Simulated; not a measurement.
Results of a calculation; reference values are marked as such.
All-electron atom: the protactinium ion Pa4+ in [Hg] 5f1.25 6p5.75 (fractional occupations, a model configuration). Level of theory: scalar-relativistic Kohn-Sham, r2SCAN, spin-polarised, spherical densities, finite nucleus; open shells are filled with parallel spins first (spin-orbit coupling, left out, can overturn this in heavy ions); meta-GGA in the generalised Kohn-Sham scheme; Fermi nuclear charge, rms radius 5.6995 fm (a radial shooting solver on a logarithmic mesh with Libxc functionals).

Unscreened Slater integrals over Kohn-Sham orbitals (hartree). They are taken over the spin-up orbitals.

\begin{tabular}{lr}
integral & value \\ \hline
F0(5f,5f) & 0.65408 \\
F2(5f,5f) & 0.32736 \\
F4(5f,5f) & 0.21325 \\
F6(5f,5f) & 0.15621 \\
F0(5f,6p) & 0.55831 \\
F2(5f,6p) & 0.26321 \\
G2(5f,6p) & 0.18751 \\
G4(5f,6p) & 0.13785 \\
F0(5f,6s) & 0.62242 \\
G3(5f,6s) & 0.21089 \\
F0(5f,5d) & 0.77275 \\
F2(5f,5d) & 0.35881 \\
F4(5f,5d) & 0.22803 \\
G1(5f,5d) & 0.41742 \\
G3(5f,5d) & 0.25683 \\
G5(5f,5d) & 0.18280 \\
F0(6p,6p) & 0.50941 \\
F2(6p,6p) & 0.28108 \\
F0(6p,6s) & 0.54856 \\
G1(6p,6s) & 0.34952 \\
F0(6p,5d) & 0.61594 \\
F2(6p,5d) & 0.21240 \\
G1(6p,5d) & 0.065147 \\
G3(6p,5d) & 0.062170 \\
F0(6s,6s) & 0.60408 \\
F0(6s,5d) & 0.70880 \\
G2(6s,5d) & 0.12485 \\
F0(5d,5d) & 0.99390 \\
F2(5d,5d) & 0.52736 \\
F4(5d,5d) & 0.35892 \\
\end{tabular}

Derived for the open shells (J is the average intra-shell exchange parameter used in DFT+U). 5f: F4/F2 = 0.651, F6/F2 = 0.477, J = (286 F2 + 195 F4 + 250 F6)/6435 = 0.02708 hartree. 6p: J = F2/5 = 0.05622 hartree.

Time and hardware: the run behind this needed 0.36 s of wall time on one thread of Arm Neoverse N1. The host was shared with other jobs.
